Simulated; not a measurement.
Relaxation of a periodic cell of 20 atoms, B9HN10 (surface hBN monolayer, adsorbate NH), to a largest force component of 0.03 eV/Å in at most 60 steps.

Method: DFT PBEsol, scalar-relativistic, plane waves, PAW. Settings: PAW set soft_1, cutoff 420 eV, k mesh 2x2x1, gaussian smearing 0.05 eV, no spin polarisation.

```xyz
20
Lattice="7.5300 0.0000 0.0000 -3.7650 6.5212 0.0000 0.0000 0.0000 13.0000" Properties=species:S:1:pos:R:3
B 0.000 0.000 1.000
N 1.255 0.725 1.000
B -1.255 2.174 1.000
N 0.000 2.898 1.000
B -2.510 4.347 1.000
N -1.255 5.072 1.000
B 2.510 0.000 1.000
N 3.765 0.725 1.000
B 1.255 2.174 1.000
N 2.510 2.898 1.000
B 0.000 4.347 1.000
N 1.255 5.072 1.000
B 5.020 0.000 1.000
N 6.275 0.725 1.000
B 3.765 2.174 1.000
N 5.020 2.898 1.000
B 2.510 4.347 1.000
N 3.765 5.072 1.000
N 5.438 3.140 2.370
H 5.020 0.483 2.070
```

Task: Where does it end, and by what steps?

Result: The forces met the threshold. Limits of this set-up: coarse k mesh, slab without dipole correction, PAW files made for another functional. After 15 steps the energy has fallen by 5.059 eV; H20 moved furthest, 1.30 Å. Parted: B13–H20 (1.17 → 2.01 Å). Joined: N14–H20 (1.67 → 1.04 Å), B15–N19 (2.37 → 1.61 Å).

| step | energy less start (eV) | largest force component (eV/Å) | accepted |
| --- | --- | --- | --- |
| 0 | 0.0000 | 3.320 | yes |
| 1 | -1.0569 | 2.050 | yes |
| 2 | -1.6012 | 1.259 | yes |
| 3 | -2.1142 | 0.885 | yes |
| 4 | -2.4969 | 1.257 | yes |
| 5 | -3.0380 | 1.904 | yes |
| 6 | -3.6743 | 2.117 | yes |
| 7 | -4.0307 | 3.147 | yes |
| 8 | -4.3542 | 1.537 | yes |
| 9 | -4.6448 | 0.975 | yes |
| 10 | -4.9126 | 0.647 | yes |
| 11 | -4.8196 | 2.307 | no |
| 12 | -5.0334 | 0.286 | yes |
| 13 | -5.0587 | 0.102 | yes |
| 14 | -5.0581 | 0.114 | no |
| 15 | -5.0591 | 0.009 | yes |

```xyz
20
Lattice="7.5300 0.0000 0.0000 -3.7650 6.5212 0.0000 0.0000 0.0000 13.0000" Properties=species:S:1:pos:R:3
B 0.011 -0.039 1.068
N 1.213 0.725 1.022
B -1.367 2.268 1.092
N -0.040 2.910 1.042
B -2.544 4.275 1.010
N -1.288 5.070 0.998
B 2.474 -0.014 1.010
N 3.727 0.718 1.059
B 1.212 2.190 1.031
N 2.465 2.910 1.021
B -0.046 4.348 1.013
N 1.211 5.073 1.032
B 4.920 -0.031 1.105
N 6.228 0.724 1.365
B 3.778 2.211 1.041
N 4.984 2.854 0.258
B 2.465 4.342 1.022
N 3.720 5.069 1.004
N 4.969 2.933 1.845
H 6.252 0.733 2.402
```

Whether the end is a true minimum wasn't checked by a vibrational analysis.

Run time: 2 min on 1 thread of Arm Neoverse V2 (shared host), peak memory 0.7 GiB.
